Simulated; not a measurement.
Reactions of C3H9ClSi (`C[SiH2]CCCl`).

Computed with an electronic-structure code on PBE0-D4/def2-TZVP structures; ΔE is electronic, products minus reactants. CCSD(T)/CBS is the MP2 limit (def2-TZVPP, def2-QZVPP) plus CCSD(T) − MP2 in def2-TZVPP, frozen cores. This one scheme is used for every species. Functionals use def2-TZVPP. def2 core potentials past Kr. For Te outer-core shells are correlated without core-valence functions, which leaves a few kJ/mol of doubt a bond. One conformer a species, not always the lowest. Close contacts that the SMILES don't draw, and that count in the energies: Cl···Al 2.57 Å in `O[Si](F)([AlH2])CCl`.

```json
{"reaction": "`C[SiH2]CCCl` + `O[SiH](F)[AlH2]` → `O[Si](F)([AlH2])CCl` + `C[SiH2]C`", "ωB97X-V (kcal/mol)": "-15.0", "ωB97M-V (kcal/mol)": "-16.9", "PBE0-D4 (kcal/mol)": "-16.2", "r2SCAN-D4 (kcal/mol)": "-17.2", "CCSD(T)/CBS(def2) (kcal/mol)": "-15.2"}
{"reaction": "`C[SiH2]CCCl` + H₂Te → `C[SiH2][TeH]` + `CCCl`", "ωB97X-V (kcal/mol)": "-16.3", "ωB97M-V (kcal/mol)": "-16.0", "PBE0-D4 (kcal/mol)": "-17.7", "r2SCAN-D4 (kcal/mol)": "-17.1", "CCSD(T)/CBS(def2) (kcal/mol)": "-17.5"}
{"reaction": "`C[SiH2]CCCl` + `B[SiH](B)CF` → `B[SiH](B)[SiH2]C` + `FCCCCl`", "ωB97X-V (kcal/mol)": "-5.8", "ωB97M-V (kcal/mol)": "-5.1", "PBE0-D4 (kcal/mol)": "-8.8", "r2SCAN-D4 (kcal/mol)": "-8.1", "CCSD(T)/CBS(def2) (kcal/mol)": "-6.3"}
{"reaction": "`C[SiH2]CCCl` + NH₃ → `C[SiH2]N` + `CCCl`", "ωB97X-V (kcal/mol)": "-12.9", "ωB97M-V (kcal/mol)": "-12.8", "PBE0-D4 (kcal/mol)": "-11.7", "r2SCAN-D4 (kcal/mol)": "-12.6", "CCSD(T)/CBS(def2) (kcal/mol)": "-12.5"}
{"reaction": "`C[SiH2]CCCl` + `O[SiH3]` → `C[SiH2]O[SiH3]` + `CCCl`", "ωB97X-V (kcal/mol)": "-28.7", "ωB97M-V (kcal/mol)": "-28.4", "PBE0-D4 (kcal/mol)": "-26.8", "r2SCAN-D4 (kcal/mol)": "-28.6", "CCSD(T)/CBS(def2) (kcal/mol)": "-28.7"}
{"reaction": "`C[SiH2]CCCl` + `CO[SiH2]N` → `C[SiH2]O[SiH2]N` + `CCCCl`", "ωB97X-V (kcal/mol)": "-40.8", "ωB97M-V (kcal/mol)": "-41.2", "PBE0-D4 (kcal/mol)": "-39.7", "r2SCAN-D4 (kcal/mol)": "-41.2", "CCSD(T)/CBS(def2) (kcal/mol)": "-42.3"}
{"reaction": "`C[SiH2]CCCl` + `BBO` → `C[SiH2]BO` + `BCCCl`", "ωB97X-V (kcal/mol)": "-1.5", "ωB97M-V (kcal/mol)": "-1.4", "PBE0-D4 (kcal/mol)": "-1.8", "r2SCAN-D4 (kcal/mol)": "-1.4", "CCSD(T)/CBS(def2) (kcal/mol)": "-1.4"}
{"reaction": "`C[SiH2]CCCl` + `BO` → `BOC[SiH2]C` + `CCl`", "ωB97X-V (kcal/mol)": "14.4", "ωB97M-V (kcal/mol)": "15.1", "PBE0-D4 (kcal/mol)": "15.5", "r2SCAN-D4 (kcal/mol)": "15.1", "CCSD(T)/CBS(def2) (kcal/mol)": "16.0"}
{"reaction": "`C[SiH2]CCCl` → `C[Si](C)(C)Cl`", "ωB97X-V (kcal/mol)": "-53.3", "ωB97M-V (kcal/mol)": "-54.9", "PBE0-D4 (kcal/mol)": "-53.8", "r2SCAN-D4 (kcal/mol)": "-55.5", "CCSD(T)/CBS(def2) (kcal/mol)": "-54.1"}
{"reaction": "`C[SiH2]CCCl` + H₂ → `CC[SiH2]C` + HCl", "ωB97X-V (kcal/mol)": "-17.6", "ωB97M-V (kcal/mol)": "-17.8", "PBE0-D4 (kcal/mol)": "-17.7", "r2SCAN-D4 (kcal/mol)": "-17.0", "CCSD(T)/CBS(def2) (kcal/mol)": "-17.6"}
```

Largest T1 diagnostic: 0.015, for `B[SiH](B)[SiH2]C`.

Wall-clock times of runs on species here (2 to 15 atoms): PBE0-D4/def2-TZVPP single point (27 runs), 0.05 to 6.5 s each on 2 to 4 threads; B97M-V/def2-TZVPP single point (21 runs), 0.15 to 16 s each on 2 to 4 threads; wB97M-V/def2-TZVPP single point (27 runs), 0.15 to 23 s each on 2 to 4 threads; CCSD(T)/def2-QZVPP single point (8 runs), 0.15 to 37 s each on 2 threads, plus one NVIDIA H100 GPU for 2 of the runs; MP2/def2-QZVPP single point (19 runs), 4.3 to 42 s each on 2 to 4 threads; PBE0-D4/def2-TZVP vibrational analysis (21 runs), 0.15 s to 6.1 min each on 2 to 4 threads. They ran on various AMD EPYC, Arm Neoverse and Intel Xeon processors (where recorded). Some hosts and some GPUs were shared, and the program was a development build.
